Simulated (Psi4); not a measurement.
Here is a job for Psi4.
```
memory 2 GB

molecule {
0 1
  B    -0.06450135    0.03849287    0.51313325
  F    -0.50268738   -0.43334082    1.66421008
  F     0.54668294    1.21823972    0.56842808
  O    -0.24637014   -0.65386607   -0.59000150
  C     0.17735275   -0.25399770   -1.88263039
  H     0.85613437   -1.01752216   -2.26425324
  H    -0.70433167   -0.19702247   -2.52195543
  H     0.68158869    0.71290487   -1.85740671
}

set basis cc-pvdz
set freeze_core true

energy('ccsd(t)')
print_variables()
```

**Question.** Give the coupled-cluster correlation energy (without the perturbative part) at the level CCSD(T)/cc-pVDZ run with Psi4.

**Answer.** -0.7986 Eh

**Question.** What nuclear repulsion energy does CCSD(T)/cc-pVDZ give?

**Answer.** 173.0253 Eh

**Question.** What is the computed total energy (CCSD(T)/cc-pVDZ)?

**Answer.** -339.0438 Eh

**Question.** What is the computed MP2 correlation energy (CCSD(T)/cc-pVDZ)?

**Answer.** -0.7731 Eh

**Question.** Predict the number of basis functions from CCSD(T)/cc-pVDZ.

**Answer.** 85
